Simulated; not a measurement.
Input (HF/def2-TZVP):

Input:
```yaml
crystal:
  periodic: [false, false, false]
  atoms:
    - {symbol: In, position_ang: [-0.00000000, -0.00000000, -0.30797384]}
    - {symbol: F, position_ang: [0.00000000, 0.00000000, 1.67674645]}
basis:
  gaussian:
    orbitals: def2-TZVP
hamiltonian:
  xc: {name: HF}
magnetization: {spin_polarized: true, initial_magnetization: 2}
relax: {f_tol: 0.003, max_steps: 100}
```

Output:

```
Functional definition: HF
integrals: 0.02 GiB planned
742 factors; integrals over basis functions are off by at most 4.7e-4 eV
mean field: 0.24 GiB planned
mean field evaluation 1: about -7852.3233 eV, gradient 2.1e1 eV
mean field evaluation 2: about -7852.3282 eV, gradient 2.1e1 eV
mean field evaluation 4: about -7854.4976 eV, gradient 2.5e0 eV
mean field evaluation 8: about -7854.6630 eV, gradient 4.6e-1 eV
mean field evaluation 16: about -7846.9540 eV, gradient 3.3e1 eV
mean field evaluation 32: about -7849.4902 eV, gradient 1.9e1 eV
mean field -7854.67043114 eV, -288.6538142577 hartree, gradient 2.2e-5 eV, S^2 2.006156; 0 other end points of the search recorded, 0 dependent functions left out
the calculation of the forces begins
reference -7854.67043114 eV, -288.6538142577 hartree; 16, 14 occupied and 65, 67 virtual orbitals, 742 factors
relax step   1: F+E_penalty+E_count = -7854.67043114 eV  Δ(F+E_penalty+E_count) = +0.000e0 eV  max|allowed force component| = 1.009e0 eV/Å  Δτ_max = 0.0000 Å  (70 SCF iters, accepted)
these checks for a lower state are left out or cut short: starts, cluster_reference, orbital_swaps, neighbouring_geometries, increment
integrals: 0.02 GiB planned
742 factors; integrals over basis functions are off by at most 5.2e-4 eV
mean field: 0.24 GiB planned
mean field -7854.69726689 eV, -288.6548004530 hartree, gradient 1.5e-5 eV, S^2 2.005564; 0 other end points of the search recorded, 0 dependent functions left out
the calculation of the forces begins
reference -7854.69726689 eV, -288.6548004530 hartree; 16, 14 occupied and 65, 67 virtual orbitals, 742 factors
relax step   2: F+E_penalty+E_count = -7854.69726689 eV  Δ(F+E_penalty+E_count) = -2.684e-2 eV  max|allowed force component| = 1.074e-1 eV/Å  Δτ_max = 0.0232 Å  (39 SCF iters, accepted)
these checks for a lower state are left out or cut short: starts, cluster_reference, orbital_swaps, neighbouring_geometries, increment
integrals: 0.02 GiB planned
742 factors; integrals over basis functions are off by at most 5.2e-4 eV
mean field: 0.24 GiB planned
mean field -7854.69752727 eV, -288.6548100219 hartree, gradient 2.1e-5 eV, S^2 2.005511; 0 other end points of the search recorded, 0 dependent functions left out
the calculation of the forces begins
reference -7854.69752727 eV, -288.6548100219 hartree; 16, 14 occupied and 65, 67 virtual orbitals, 742 factors
relax step   3: F+E_penalty+E_count = -7854.69752727 eV  Δ(F+E_penalty+E_count) = -2.604e-4 eV  max|allowed force component| = 5.210e-3 eV/Å  Δτ_max = 0.0025 Å  (33 SCF iters, accepted)
these checks for a lower state are left out or cut short: starts, cluster_reference, orbital_swaps, neighbouring_geometries, increment
integrals: 0.02 GiB planned
742 factors; integrals over basis functions are off by at most 5.2e-4 eV
mean field: 0.24 GiB planned
mean field -7854.69752750 eV, -288.6548100306 hartree, gradient 1.3e-5 eV, S^2 2.005515; 0 other end points of the search recorded, 0 dependent functions left out
the calculation of the forces begins
reference -7854.69752750 eV, -288.6548100306 hartree; 16, 14 occupied and 65, 67 virtual orbitals, 742 factors
relax step   4: F+E_penalty+E_count = -7854.69752750 eV  Δ(F+E_penalty+E_count) = -2.348e-7 eV  max|allowed force component| = 4.070e-3 eV/Å  Δτ_max = 0.0002 Å  (28 SCF iters, accepted)
these checks for a lower state are left out or cut short: starts, cluster_reference, orbital_swaps, neighbouring_geometries, increment
integrals: 0.02 GiB planned
742 factors; integrals over basis functions are off by at most 5.2e-4 eV
mean field: 0.24 GiB planned
mean field evaluation 64: about -7854.6975 eV, gradient 1.7e-5 eV
mean field -7854.69752787 eV, -288.6548100441 hartree, gradient 1.7e-5 eV, S^2 2.005514; 0 other end points of the search recorded, 0 dependent functions left out
the calculation of the forces begins
reference -7854.69752787 eV, -288.6548100441 hartree; 16, 14 occupied and 65, 67 virtual orbitals, 742 factors
relax step   5: F+E_penalty+E_count = -7854.69752787 eV  Δ(F+E_penalty+E_count) = -3.684e-7 eV  max|allowed force component| = 1.731e-6 eV/Å  Δτ_max = 0.0001 Å  (27 SCF iters, accepted)
integrals: 0.02 GiB planned
742 factors; integrals over basis functions are off by at most 5.2e-4 eV
mean field: 0.24 GiB planned
mean field evaluation 96: about -7850.0218 eV, gradient 7.4e-1 eV
mean field -7854.69752787 eV, -288.6548100441 hartree, gradient 1.7e-5 eV, S^2 2.005514; 1 other end points of the search recorded, 0 dependent functions left out
the calculation of the forces begins
reference -7854.69752787 eV, -288.6548100441 hartree; 16, 14 occupied and 65, 67 virtual orbitals, 742 factors
Total energy: -7854.69752787 eV, -288.6548100441 hartree
Atom 0 at    -0.000000     0.000000    -0.282310 Å, force    -0.000000    -0.000000    -0.000002 eV/Å
Atom 1 at     0.000000    -0.000000     1.651083 Å, force     0.000000    -0.000000     0.000002 eV/Å
Dipole moment:    -0.000000    -0.000000    -0.681354 e Å
```

This is an excited triplet: at this geometry the singlet lies 3.48 eV lower at CCSD(T)/CBS(def2-TZVPPD,def2-QZVPPD).
